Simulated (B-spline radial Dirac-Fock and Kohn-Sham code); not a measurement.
**Magnetic form factor of the 6d shell of Md**

System: neutral mendelevium, configuration 1s2 2s2 2p6 3s2 3p6 3d10 4s2 4p6 4d10 4f14 5s2 5p6 5d10 5f11 6s2 6p6 6d2 7s2 (an excited configuration).

Method: Dirac-Fock orbitals of the configuration average with a finite nucleus. Computed with an atomic code on a B-spline grid. ⟨j_K⟩ is the integral of the 6d radial density with the spherical Bessel function j_K(4πsr), s = sin θ/λ.

```
s (Å⁻¹)     ⟨j0⟩     ⟨j2⟩     ⟨j4⟩
      0   1.0000   0.0000   0.0000
   0.05   0.8471   0.0586   0.0019
    0.1   0.5281   0.1597   0.0192
   0.15   0.2479   0.2101   0.0527
    0.2   0.0766   0.2005   0.0842
   0.25  -0.0040   0.1593   0.1018
    0.3  -0.0300   0.1110   0.1046
   0.35  -0.0289   0.0686   0.0965
    0.4  -0.0178   0.0366   0.0823
   0.45  -0.0053   0.0152   0.0659
    0.5   0.0047   0.0025   0.0498
    0.6   0.0142  -0.0054   0.0237
    0.7   0.0133  -0.0025   0.0077
    0.8   0.0083   0.0025   0.0004
    0.9   0.0033   0.0060  -0.0016
      1  -0.0001   0.0072  -0.0007
    1.1  -0.0015   0.0067   0.0011
    1.2  -0.0016   0.0052   0.0028
    1.4   0.0001   0.0018   0.0043
    1.6   0.0018  -0.0001   0.0037
```

Radial moments of the shell: ⟨r²⟩ = 9.166, ⟨r⁴⟩ = 170.8, ⟨r⁶⟩ = 5872 in powers of bohr.
